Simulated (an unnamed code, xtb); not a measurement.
One start relaxed at several levels (xtb for GFN2-xTB, else the unnamed code in def2-TZVP; the unnamed code runs restricted): SiF2(CH3)2, start shape: square planar, trans C/F, C/F.

```xyz
11

Si     0.6380    -0.5779     0.2631
C      0.5375     0.8238    -1.0235
H      0.8358     1.7645    -0.5608
H      1.2044     0.6017    -1.8565
H     -0.4855     0.9083    -1.3903
C     -1.1712    -0.2497     0.7621
H     -1.8343    -0.8600     0.1490
H     -1.3111    -0.5051     1.8125
H     -1.4050     0.8042     0.6107
F      0.7283    -1.8372     1.4190
F      2.2634    -0.8728    -0.1852
```
Charge 0, spin multiplicity 1.

Bonds are judged by distance (1.2 times the sum of covalent radii, 1.32 for bridging hydrogen, 1.5 where pieces are held stiffly; atoms across a flat four-ring of two O, N, S or halogen bridges, and doubly bridged s-block atoms, are not joined).

```json
[
 {"level": "GFN2-xTB", "first stationary point": "minimum", "lowering from it (kcal/mol)": "0.0", "final structure": "same bonds, tetrahedral", "point group": "C2v", "C–Si bonds (Å)": "1.885", "F–Si bonds (Å)": "1.608", "C–H bonds (Å)": "1.086 to 1.087", "lowest mode (cm⁻¹)": "71", "rough cost (core-s, shared machine)": "-"},
 {"level": "PBE", "first stationary point": "minimum", "lowering from it (kcal/mol)": "0.0", "final structure": "same bonds, tetrahedral", "point group": "C2v", "C–Si bonds (Å)": "1.857", "F–Si bonds (Å)": "1.616", "C–H bonds (Å)": "1.099 to 1.100", "lowest mode (cm⁻¹)": "125", "rough cost (core-s, shared machine)": "300"},
 {"level": "PBE0", "first stationary point": "minimum", "lowering from it (kcal/mol)": "0.0", "final structure": "same bonds, tetrahedral", "point group": "C2v", "C–Si bonds (Å)": "1.845", "F–Si bonds (Å)": "1.596", "C–H bonds (Å)": "1.092 to 1.093", "lowest mode (cm⁻¹)": "131", "rough cost (core-s, shared machine)": "300"}
]
```
